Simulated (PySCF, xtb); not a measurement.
B(F)3(NH3) (BF₃H₃N), SMILES FB(F)F.N (of its parts, which are bonded in the computed structure), neutral, multiplicity 1.

Harmonic wavenumbers (cm⁻¹) from xtb with GFN2-xTB at its own minimum, in rising order: 58, 257, 257, 391, 392, 422, 596, 690, 690, 822, 1163, 1163, 1196, 1462, 1462, 3400, 3417, 3417.

### Question
What does PBE0-D3(BJ)/def2-SVP (PySCF) give at its own minimum? (Estimate from the structure and the level; the computed values follow.)

### Answer
104, 275, 275, 451, 451, 453, 690, 799, 799, 911, 1284, 1305, 1305, 1612, 1612, 3498, 3631, 3631. Paired by order, the mean absolute difference is 102 cm⁻¹ and the zero-point energies are 30.4 and 33.0 kcal/mol.
